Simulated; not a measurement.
Mg II, 11 electrons, occupied as [He] 2s1 2p6 3s1 3d1 (not the ground configuration).

All-electron calculation, Dirac Kohn-Sham, PBE, spin-unpolarised, spherical densities, finite nucleus; open shells are shared between the two j in proportion to 2j + 1; Fermi nuclear charge, rms radius 3.057 fm. Program: a radial shooting solver on a logarithmic mesh with Libxc functionals.

Energy parts (eV):
part                      energy
total                  -5347.197
kinetic                 5355.619
electron-nucleus      -12585.578
Hartree                 2299.773
exchange-correlation    -417.011

Orbitals (lengths in bohr, moments of r in powers of bohr; r(max) is where P^2 peaks):
orbital  occ.  eigenvalue (eV)   r(max)  small-component weight
1s1/2       2        -1294.412  0.08502                1.79e-03
2s1/2       1        -107.9672   0.5392                2.45e-04
2p1/2       2         -75.1757   0.4662                2.25e-04
2p3/2       4         -74.8590   0.4677                2.24e-04
3s1/2       1         -16.3327    2.067                3.45e-05
3p1/2       0         -10.8618    2.398                2.59e-05
3p3/2       0         -10.8394    2.403                2.58e-05
4s1/2       0          -4.8051    5.544                9.73e-06
3d3/2     0.4          -4.7410    3.393                1.05e-05
3d5/2     0.6          -4.7406    3.393                1.05e-05

The highest occupied level is 3d5/2 at -4.741 eV. The configuration is held as typed, so some empty levels lie below it. The density falls to 0.001 e/bohr^3 at r = 4.44 bohr. Summed over all electrons, <r^2> = 31.33 bohr^2, which gives a Langevin (diamagnetic) susceptibility term of -24.8 x 10^-6 cm^3/mol.

Cost: the run behind this took 0.07 s on one thread (processor not recorded).
